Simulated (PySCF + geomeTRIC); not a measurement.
Species: C4H5N2, SMILES `C1=N[CH+]CN=C1` (charge 1, multiplicity 1).

Task: Give a relaxed geometry from PBE0-D3(BJ)/def2-TZVP run with PySCF + geomeTRIC.

Result: One answer among several that fit: the end point of this relaxation, one of several conformers (outside a Z-matrix the atoms follow the SMILES, hydrogens last).
Z-matrix (Å, degrees):
```
C
H 1 1.0991
H 1 1.1021 2 103.87
N 1 1.4312 2 108.76 3 114.55
C 4 1.2673 1 123.34 2 118.00
H 5 1.0858 4 121.17 1 174.74
C 5 1.4713 6 123.07 4 -166.63
N 7 1.2855 5 117.10 6 -158.52
C 8 1.2857 7 124.18 5 -16.69
H 9 1.0869 8 119.70 7 155.28
H 7 1.0885 8 120.25 9 151.98
```
